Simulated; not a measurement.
Results of a calculation; reference values are marked as such.
U2+, configuration [Rn] 5f4. Level of theory: Dirac Kohn-Sham, PW91, spin-unpolarised, spherical densities, finite nucleus; open shells fill j = l - 1/2 first; Fermi nuclear charge, rms radius 5.8571 fm (a radial shooting solver on a logarithmic mesh with Libxc functionals).

Unscreened Slater integrals over Kohn-Sham orbitals (eV). Large and small components are both included. Empty in this configuration: 5f7/2.

\begin{tabular}{lr}
integral & value \\ \hline
F0(5f5/2,5f5/2) & 16.366 \\
F2(5f5/2,5f5/2) & 7.8520 \\
F4(5f5/2,5f5/2) & 5.0257 \\
F0(5f5/2,6p3/2) & 13.966 \\
F2(5f5/2,6p3/2) & 6.3759 \\
G2(5f5/2,6p3/2) & 4.6448 \\
G4(5f5/2,6p3/2) & 3.3380 \\
F0(5f5/2,6p1/2) & 15.229 \\
G2(5f5/2,6p1/2) & 5.8112 \\
F0(5f5/2,6s1/2) & 16.266 \\
G3(5f5/2,6s1/2) & 5.4340 \\
F0(5f5/2,5f7/2) & 16.088 \\
F2(5f5/2,5f7/2) & 7.6974 \\
F4(5f5/2,5f7/2) & 4.9203 \\
G2(5f5/2,5f7/2) & 7.6897 \\
G4(5f5/2,5f7/2) & 4.9165 \\
G6(5f5/2,5f7/2) & 3.5717 \\
F0(6p3/2,6p3/2) & 12.822 \\
F2(6p3/2,6p3/2) & 7.0117 \\
F0(6p3/2,6p1/2) & 13.614 \\
G2(6p3/2,6p1/2) & 7.0290 \\
F0(6p3/2,6s1/2) & 14.199 \\
G1(6p3/2,6s1/2) & 8.3762 \\
F0(6p3/2,5f7/2) & 13.804 \\
F2(6p3/2,5f7/2) & 6.3736 \\
G2(6p3/2,5f7/2) & 4.7505 \\
G4(6p3/2,5f7/2) & 3.3961 \\
F0(6p1/2,6p1/2) & 14.648 \\
F0(6p1/2,6s1/2) & 15.438 \\
G1(6p1/2,6s1/2) & 10.575 \\
F0(6p1/2,5f7/2) & 15.020 \\
G4(6p1/2,5f7/2) & 4.1281 \\
F0(6s1/2,6s1/2) & 16.411 \\
F0(6s1/2,5f7/2) & 16.014 \\
G3(6s1/2,5f7/2) & 5.4109 \\
F0(5f7/2,5f7/2) & 15.822 \\
F2(5f7/2,5f7/2) & 7.5558 \\
F4(5f7/2,5f7/2) & 4.8250 \\
F6(5f7/2,5f7/2) & 3.5033 \\
\end{tabular}

Run time: the calculation behind this took 0.22 s of wall time on one thread (processor not recorded).
